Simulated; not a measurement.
The same ligand exchange along the group O, S, Se.

Isolated molecules relaxed with PBE0-D4/def2-TZVP; ΔE leaves out vibrations. CCSD(T)/CBS is the MP2 limit (def2-TZVPP, def2-QZVPP) plus CCSD(T) − MP2 in def2-TZVPP, frozen cores. DFT in def2-TZVPP. Elements past krypton have def2 core potentials. For Se, Sn outer-core shells are correlated without core-valence functions, which leaves a few kJ/mol of doubt a bond. Scalar relativity is left out up to krypton. Each species was taken in one conformer, which may not be the lowest.

| reaction | CCSD(T)/CBS(def2) (kJ/mol) |
| --- | --- |
| `CCOBF` + `N[CH2][SnH3]` → `FBN[CH2][SnH3]` + `CCO` | ? |
| `CCSBF` + `N[CH2][SnH3]` → `FBN[CH2][SnH3]` + `CCS` | -59 |
| `CC[Se]BF` + `N[CH2][SnH3]` → `FBN[CH2][SnH3]` + `CC[SeH]` | -64 |

Question: Fill in the missing values. (Best estimate.)

Answer: the program gave: `CCOBF` + `N[CH2][SnH3]` → `FBN[CH2][SnH3]` + `CCO`: +11.6 kJ/mol.

Largest T1 diagnostic: 0.013, for `FBN[CH2][SnH3]`.

Wall times of runs on species here: CCSD(T)/def2-TZVPP single point (8 runs), 15 s to 12 min each. They ran on 2 to 4 threads of various Arm Neoverse and Intel Xeon processors (where recorded). Some shared hosts; development build.
